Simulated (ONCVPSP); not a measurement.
Building the ONCV potential for Cu (PBE, fully relativistic).

* Element: Cu
* Generator: ONCVPSP 4.0.1
* Type: optimised norm-conserving Vanderbilt (ONCV)
* Functional: PBE
* Relativity: fully relativistic
* Frozen core: [Ne]
* Valence charge: 19
* Reference configuration: 3s2 3p6 3d10 4s1
* Partial waves: 3s+4s: rc 1.20 bohr, ncon 5, nbas 8, qcut 7.7 1/bohr, 2 projectors; 3p: rc 0.70 bohr, ncon 4, nbas 9, qcut 12 1/bohr, 2 projectors, debl 5.1 Ha; 3d: rc 1.20 bohr, ncon 4, nbas 8, qcut 14.2 1/bohr, 1 projector
* Local potential: polynomial inside 0.65 bohr (lpopt 3, dvloc0 3 Ha)
* Core correction: none

Open shells are filled in proportion to 2j + 1.

Question: Estimate the cutoffs (Ha) at which the residual kinetic energy of the hardest occupied pseudo-wave falls to 1 and 0.1 mHa per electron.

Answer: 76 Ha and 478 Ha.

Question: Does the potential have ghost states?

Answer: No bound ghost flagged; no localised positive-energy state flagged.

Its largest configuration-test error is +4.0 meV (3s2 3p6 3d10 4s0). 1 of 4 tests not solved or not reliable.

Run time: the ONCVPSP run behind this needed 5.3 s (wall time) on one thread (processor not recorded).
